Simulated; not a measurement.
All-electron atom: Ga2+ in [Ar] 3d10 4s1. Calculated with a radial shooting solver on a logarithmic mesh with Libxc functionals: Dirac Kohn-Sham, LDA (Slater exchange, Perdew-Zunger correlation), spin-unpolarised, spherical densities, finite nucleus; Fermi nuclear charge, rms radius 3.9973 fm.

Radial electron density D(r) = 4 pi r^2 rho(r):

```
   r/bohr * D(r) (the largest magnitude, 43.4, reaches the edge; | marks zero)
 0.002408 | *
 0.003135 |  *
 0.004083 |    *
 0.005316 |      *
 0.006922 |          *
 0.009014 |               *
  0.01174 |                      *
  0.01528 |                              *
   0.0199 |                                      *
  0.02591 |                                             *
  0.03374 |                                               *
  0.04394 |                                             *
  0.05767 |                                        *
  0.07509 |                                      *
  0.09778 |                                           *
   0.1273 |                                                    *
   0.1658 |                                                      *
   0.2159 |                                            *
   0.2811 |                              *
    0.366 |                          *
   0.4766 |                                *
   0.6206 |                               *
   0.8081 |                     *
    1.052 |          *
    1.381 |    *
    1.799 | *
    2.342 |*
     3.05 *
    3.971 *
    5.171 *
```

D(r) has 3 maxima, at r = 0.0340, 0.154, 0.542 bohr, and minima at 0.0727, 0.343 bohr, inside which lie 2.11, 10.97 electrons.

Time and hardware: the calculation behind this took 0.08 s (wall time) on one thread (processor not recorded).
